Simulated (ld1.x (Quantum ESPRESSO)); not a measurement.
# Logarithmic derivatives: Bi (Z = 83), TM

- Element: bismuth (Bi)
- Generator: ld1.x (Quantum ESPRESSO) 7.5
- Type: norm-conserving Troullier–Martins (Kleinman–Bylander form)
- Functional: PBE
- Relativity: scalar-relativistic
- Frozen core: [Xe]
- Valence charge: 29
- Reference configuration: 4f14 5d10 6s2 6p2.75 (charge +0.25)
- Partial waves: 6p (bound): rc 2.40 bohr; 5d (bound): rc 1.80 bohr; 4f (bound): rc 0.65 bohr; 6s (bound): rc 1.60 bohr
- Local potential: the s channel
- Core correction: a·sin(br)/r model core inside 0.50 bohr

The phase is arctan(r·u′/u) with u = r·R(r), unwrapped; energies in Ry, scanned from -13 to 5 Ry. A pole is an energy at which the radial function vanishes at the test radius. The pseudo phase is shifted by a multiple of π to meet the all-electron one at the reference energy, and phase errors are pseudo minus all-electron; the curves can meet again beyond the range given. Levels narrower than the energy grid can be missing from the lists of poles.

**Question.** For each channel, where are the poles, and over which energies does the pseudopotential scatter like the atom?

**Answer.**

| channel | radius (bohr) | reference energy (Ry) | poles, all-electron | poles, pseudo | unbroken range about the reference energy with phases within 0.05 rad | phase error 1 Ry above the reference energy (rad) |
| --- | --- | --- | --- | --- | --- | --- |
| s | 2.59 | -1.20 | -11.74, 0.01 | -0.02, 4.74 | -11.7 to 1.6 | -0.004 |
| p | 2.59 | -0.45 | -7.18, 1.81 | 1.70 | -7.1 to 3.4 | -0.006 |
| d | 2.59 | -2.13 | -2.01, 4.68 | -2.01 | below 0.5 | +0.004 |
| f | 2.59 | -11.35 | 2.65 | 4.93 | below 0.0 | +0.000 |

A Bessel basis up to 400 Ry misses an occupied level by 3.11 Ry, so cutoffs and ghosts were not judged.

Phases in the d channel:

| E (Ry) | all-electron | pseudo |
| --- | --- | --- |
| -13.00 | 1.462 | 1.462 |
| -12.04 | 1.458 | 1.458 |
| -11.08 | 1.453 | 1.453 |
| -10.12 | 1.447 | 1.447 |
| -9.16 | 1.440 | 1.440 |
| -8.20 | 1.432 | 1.432 |
| -7.24 | 1.423 | 1.423 |
| -6.28 | 1.411 | 1.411 |
| -5.32 | 1.395 | 1.395 |
| -4.36 | 1.372 | 1.372 |
| -3.40 | 1.332 | 1.332 |
| -2.44 | 1.113 | 1.115 |
| -1.48 | -1.772 | -1.770 |
| -0.52 | -1.901 | -1.892 |
| 0.44 | -2.147 | -2.105 |
| 1.40 | -3.264 | -2.955 |
| 2.36 | -4.349 | -4.220 |
| 3.32 | -4.585 | -4.524 |
| 4.28 | -4.684 | -4.637 |

The calculation behind this took 3.9 s of wall time on one thread (processor not recorded).
